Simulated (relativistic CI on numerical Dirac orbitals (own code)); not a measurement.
# Forbidden lines of Cm35+

Method of calculation: Dirac-Coulomb-Breit CI, separate exchange-only KLI orbitals for each configuration, QED by a radiative potential, unscaled Slater integrals (own radial code, finite nucleus).

Configuration list (outside the closed core [Kr]): 4d10.4f14.5s, 4d10.4f14.5p, 4d10.4f14.5d, 4d10.4f13.5s2, 4d10.4f14.5f, 4d10.4f12.5s.5p2, 4d10.4f13.5s.5p, 4d10.4f14.5g, 4d10.4f13.5p2, 4d10.4f12.5s2.5p, 4d10.4f12.5s.5d2, 4d10.4f13.5p.5d, 4d10.4f13.5s.5d, 4d10.4f12.5s2.5d, 4d10.4f14.6s, 4d9.4f14.5s2. Levels of other configurations are missing.

| λ vac (Å) | Lower | Upper | Type | A (s⁻¹) | log gf |
| --- | --- | --- | --- | --- | --- |
| 31.182 | 4d10.4f13.5s2 2F°_7/2 [4] | 4d10.4f12.5s2.5p 2G°_7/2 [200] | E2 | 1.17e+07 | -4.86 |
| 31.205 | 4d10.4f13.5s2 2F°_7/2 [4] | 4d10.4f12.5s2.5p 4G°_5/2 [199] | E2 | 1.63e+07 | -4.85 |
| 31.258 | 4d10.4f13.5s2 2F°_7/2 [4] | 4d10.4f12.5s2.5p 4H°_11/2 [197] | E2 | 9.21e+06 | -4.79 |
| 31.370 | 4d10.4f13.5s2 2F°_7/2 [4] | 4d10.4f12.5s2.5p 4G°_9/2 [196] | E2 | 1.40e+07 | -4.69 |
| 31.862 | 4d10.4f13.5s2 2F°_7/2 [4] | 4d10.4f12.5s2.5p 2P°_3/2 [173] | E2 | 8.40e+07 | -4.29 |
| 31.957 | 4d10.4f13.5s2 2F°_7/2 [4] | 4d10.4f12.5s2.5p 2D°_5/2 [170] | E2 | 3.50e+07 | -4.49 |
| 32.274 | 4d10.4f13.5s2 2F°_7/2 [4] | 4d10.4f12.5s2.5p 4G°_11/2 [167] | E2 | 1.07e+07 | -4.70 |
| 32.318 | 4d10.4f13.5s2 2F°_7/2 [4] | 4d10.4f12.5s2.5p 2F°_5/2 [166] | E2 | 7.96e+07 | -4.13 |
| 32.361 | 4d10.4f13.5s2 2F°_7/2 [4] | 4d10.4f12.5s2.5p 2F°_7/2 [165] | E2 | 8.62e+07 | -3.97 |
| 32.395 | 4d10.4f13.5s2 2F°_5/2 [5] | 4d10.4f12.5s2.5p 2G°_7/2 [200] | E2 | 5.12e+07 | -4.19 |
| 32.420 | 4d10.4f13.5s2 2F°_5/2 [5] | 4d10.4f12.5s2.5p 4G°_5/2 [199] | E2 | 2.73e+07 | -4.59 |
| 32.544 | 4d10.4f13.5s2 2F°_7/2 [4] | 4d10.4f12.5s2.5p 2G°_9/2 [157] | E2 | 1.43e+08 | -3.65 |
| 32.550 | 4d10.4f13.5s2 2F°_7/2 [4] | 4d10.4f12.5s2.5p 4G°_11/2 [155] | E2 | 2.17e+07 | -4.38 |
| 32.599 | 4d10.4f13.5s2 2F°_5/2 [5] | 4d10.4f12.5s2.5p 4G°_9/2 [196] | E2 | 6.65e+06 | -4.97 |
| 32.706 | 4d10.4f13.5s2 2F°_5/2 [5] | 4d10.4f12.5s2.5p 4G°_7/2 [192] | E2 | 4.62e+07 | -4.23 |
| 33.625 | 4d10.4f14.5s 2S_1/2 [1] | 4d10.4f13.5s.5p 2D_3/2 [18] | E2 | 8.18e+07 | -4.26 |
| 121.04 | 4d10.4f12.5s2.5p 2I°_13/2 [53] | 4d10.4f12.5s2.5p 4H°_13/2 [162] | M1 | 2.80e+06 | -4.07 |
| 124.99 | 4d10.4f12.5s2.5p 2I°_13/2 [53] | 4d10.4f12.5s2.5p 4I°_15/2 [152] | M1 | 4.40e+06 | -3.78 |
| 132.02 | 4d10.4f13.5s.5p 2D_5/2 [9] | 4d10.4f13.5s.5p 2D_3/2 [18] | M1 | 3.99e+06 | -4.38 |
| 133.72 | 4d10.4f13.5s.5p 2G_9/2 [8] | 4d10.4f13.5s.5p 4G_11/2 [17] | M1 | 3.99e+06 | -3.89 |

Terms are leading LS components. Brackets give the number of a level in order of energy, since labels repeat. The list gives strong lines, with weight on those to low levels, among the lowest 200 of 1620 levels, so that lines to higher ones, which can be the strongest, are missing. Levels whose partners in the same complex of configurations lie outside the list can be far off, and so can their lines. Rates are taken at the computed energies, electric ones in the length gauge.

At this charge energies of transitions that change n are usually good to better than 1 %, and those within a shell (Δn = 0) to a few per cent.

LS names give the leading component of a level, which can be under half, so a name can repeat, a term be missing and a line seem to break the LS rules.

The calculation behind this took 1.3 s on one thread (processor not recorded).
